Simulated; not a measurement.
Results of a calculation; reference values are marked as such.
Problem. Coulomb parameter of the 5d shell of the gold ion Au2+ in the model configuration [Xe] 4f14 5d8 6s1, as a second difference U = [E(n + 0.5) + E(n - 0.5) - 2 E(n)] / (0.5)^2 with all orbitals relaxed. "Bare": the charge of the atom changes with n. "Screened": the 6s shell takes up the change at fixed total charge, which measures U(5d,5d) + U(6s,6s) - 2 U(5d,6s). Code: a radial shooting solver on a logarithmic mesh with Libxc functionals. Model: scalar-relativistic Kohn-Sham, SCAN, spin-unpolarised, spherical densities, finite nucleus; meta-GGA in the generalised Kohn-Sham scheme; Fermi nuclear charge, rms radius 5.4371 fm. Estimate both.

Solution. U(bare) = 13.011 eV, U(screened by 6s) = 0.835 eV, against the Slater integral F0(5d,5d) = 16.859 eV with frozen orbitals.

Run times: 5 timed runs behind this needed 0.14 to 0.15 s of wall time each (median 0.14 s), on one thread (processor not recorded).
